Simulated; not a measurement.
Reactions of CH6AlClSi, SMILES `[CH3][Al]([SiH3])[Cl]`.

Calculated with an electronic-structure code (gas phase, PBE0-D4/def2-TZVP geometries, no zero-point term in ΔE). CBS: MP2 limit from def2 TZ/QZ plus the TZ coupled-cluster correction, frozen cores. This one scheme is used for every species. DFT in def2-TZVPP. B3LYP here is the variant with VWN-RPA as its local correlation; programs differ in this. Triplets are unrestricted, without spin–orbit coupling. Elements past krypton have def2 core potentials. For Sn outer-core shells are correlated without core-valence functions, which leaves a few kJ/mol of doubt a bond. Each species was taken in one conformer, which may not be the lowest.

```csv
reaction,ωB97M-V (kJ/mol),B3LYP-D4 (kJ/mol),PBE-D4 (kJ/mol),CCSD(T)/CBS(def2) (kJ/mol)
`[CH3][Al]([SiH3])[Cl]` + HCl → `[SiH3][Al]([Cl])[Cl]` + CH₄,-168,-170,-163,-169
`[CH3][Al]([SiH3])[Cl]` + `S[SiH2][SnH3]` → `[CH3][SnH2][SiH2]S` + `[SiH3][AlH][Cl]`,26,25,26,18
`[CH3][Al]([SiH3])[Cl]` + silanol → `[CH3][Al]([SiH3])[O][SiH3]` + HCl,8,2,11,6
`[CH3][Al]([SiH3])[Cl]` + CH₃OH → `[CH3][Al]([SiH3])[CH2]O` + HCl,192,193,184,194
`[CH3][Al]([SiH3])[Cl]` + CH₃SH → `C[S][Al]([CH3])[Cl]` + SiH₄,-112,-109,-97,-110
`[CH3][Al]([SiH3])[Cl]` + `OC(F)[SiH3]` → `FC([SiH3])O[SiH3]` + `[CH3][AlH][Cl]`,-79,-75,-49,-74
`[CH3][Al]([SiH3])[Cl]` + H₂S → `[CH3][Al]([SH])[Cl]` + SiH₄,-118,-113,-101,-114
`[CH3][Al]([SiH3])[Cl]` + H–F → `[F][Al]([SiH3])[Cl]` + CH₄,-190,-195,-181,-189
`[CH3][Al]([SiH3])[Cl]` → `[SiH3][AlH][Cl]` + `[CH2]` (triplet),488,477,492,485
`[CH3][Al]([SiH3])[Cl]` + `CC=N` → `C/C=N\[SiH3]` + `[CH3][AlH][Cl]`,-28,-26,-7,-21
```

Largest T1 diagnostic: 0.013, for `S[SiH2][SnH3]`.

Wall-clock times of runs on species here (2 to 14 atoms): PBE-D4/def2-TZVPP single point (24 runs), 0.2 to 5.5 s each; B3LYP-D4/def2-TZVPP single point (24 runs), 0.25 to 11 s each; PBE0-D4/def2-TZVP relaxation (24 runs), 0.6 s to 3.7 min each; PBE0-D4/def2-TZVP vibrational analysis (21 runs), 1.2 s to 3.5 min each. They ran on 2 to 4 threads of various AMD EPYC, Arm Neoverse and Intel Xeon processors (where recorded). Some hosts were shared, and the program was a development build.
